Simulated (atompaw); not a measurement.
Which change was made? (U, PAW (atompaw))

atompaw 4.2.0.5 input, output lines left out:

```
U 92
LDA-PW scalarrelativistic loggrid 2001 logderivrange -9 5 351
7 7 6 5 0 0
7 0 1.5
7 1 0
6 2 1.5
5 3 3
0 0 0
c
c
c
c
c
v
v
c
c
c
c
v
v
c
c
v
v
c
v
3
3.00 2.70 2.90 1.95
n
n
n
y
4.1
n
custom polynom vanderbiltortho gaussian
4 0.5 ultrasoft
1.70
2.05
1.95
3.00
1.70
1.55
1.20
1.20
```

Cutoffs, loose and tight: the cutoffs (Ry, on a coarse ladder) from which the occupation-weighted sum of valence levels, in a spherical-Bessel basis at the reference potential, stays within 10 and 1 mRy of its value at 400 Ry. They see the waves, projectors and local potential, not the compensation charge or the core.

The base gives: outcome: generated; cutoff, loose: 90 Ry; cutoff, tight: 140 Ry; bound ghosts: none.

Task: After one change the result is: outcome: generated; cutoff, loose: 100 Ry; cutoff, tight: 160 Ry; bound ghosts: s. Which change was it?
A. all radii scaled by about 1.27 (s 2.16, p 2.48, d 2.16, f 1.54 bohr); local potential ultrasoft scheme with l = 4 at 0.5 Ry, radius 3.70 bohr; augmentation gaussian compensation charge, radius 3.44 bohr; PAW radius 3.82 bohr; waves and projectors: custom polynom vanderbiltortho; core correction smooth core density matched at 2.48 bohr
B. all radii scaled by about 0.93 (s 1.58, p 1.82, d 1.58, f 1.12 bohr); local potential ultrasoft scheme with l = 4 at 0.5 Ry, radius 2.70 bohr; augmentation gaussian compensation charge, radius 2.50 bohr; PAW radius 2.78 bohr; waves and projectors: custom polynom vanderbiltortho; core correction smooth core density matched at 1.82 bohr
C. all radii scaled by about 0.77 (s 1.32, p 1.50, d 1.32, f 0.92 bohr); local potential ultrasoft scheme with l = 4 at 0.5 Ry, radius 2.24 bohr; augmentation gaussian compensation charge, radius 2.08 bohr; PAW radius 2.32 bohr; waves and projectors: custom polynom vanderbiltortho; core correction smooth core density matched at 1.50 bohr

Result: B. The others give: all radii scaled by about 0.77 (s 1.32, p 1.50, d 1.32, f 0.92 bohr); local potential ultrasoft scheme with l = 4 at 0.5 Ry, radius 2.24 bohr; augmentation gaussian compensation charge, radius 2.08 bohr; PAW radius 2.32 bohr; waves and projectors: custom polynom vanderbiltortho; core correction smooth core density matched at 1.50 bohr → outcome: failed: atompaw: The overlap operator has at least one negative eigenvalue! | all radii scaled by about 1.27 (s 2.16, p 2.48, d 2.16, f 1.54 bohr); local potential ultrasoft scheme with l = 4 at 0.5 Ry, radius 3.70 bohr; augmentation gaussian compensation charge, radius 3.44 bohr; PAW radius 3.82 bohr; waves and projectors: custom polynom vanderbiltortho; core correction smooth core density matched at 2.48 bohr → outcome: generated; cutoff, loose: 70 Ry; cutoff, tight: 90 Ry; bound ghosts: none.

Timing: 4 timed runs behind this (1 unconverged or failed) lasted 25 to 29 s of wall time each, on one thread of Intel Xeon Platinum 8259CL. Launch command: `atompaw < U.input > U.log`. The machines were shared, so the times are rough.
